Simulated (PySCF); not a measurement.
CH9AlO2Si2, charge +2, singlet, geometry from GFN2-xTB of the parent state (such geometries of metal compounds can be far from the true shape) (a state made from the parent by changing its charge).

Input for PySCF:
```python
from pyscf import gto, scf, dft

mol = gto.M(
    atom='''
Al    0.328227    0.517411    0.468922
C     1.168480    1.860372    1.665972
H     1.792393    1.382469    2.420049
H     0.413247    2.460184    2.173924
H     1.792076    2.553553    1.101008
O    -0.785728    0.988621   -0.698016
Si   -1.870818    1.391488   -1.842135
H    -3.197806    1.074849   -1.309426
H    -1.564414    0.618294   -3.046731
H    -1.713334    2.830477   -2.071669
O     0.708594   -1.115714    0.587127
Si    1.042573   -2.706457    0.660993
H    -0.195330   -3.400072    1.022183
H     2.068555   -2.865527    1.695794
H     1.539281   -3.116498   -0.653854
''',
    basis='3-21g',
    charge=2,
    spin=0,
    verbose=4,
)

mf = dft.RKS(mol)
mf.xc = 'camb3lyp'
mf.kernel()
mf.analyze()
```

Task: What does this run give for the nuclear repulsion energy, HOMO-LUMO gap, number of basis functions, total energy, HOMO energy?

Result: 
```json
{
  "nuclear_repulsion_energy": "413.9001 Eh",
  "HOMO-LUMO gap": "2.17 eV",
  "number_of_basis_functions": "84",
  "total_energy": "-1009.078276 Ha",
  "HOMO energy": "-18.50 eV"
}
```

Task: Roughly what does it cost on one core?

Result: roughly 30 core-seconds.
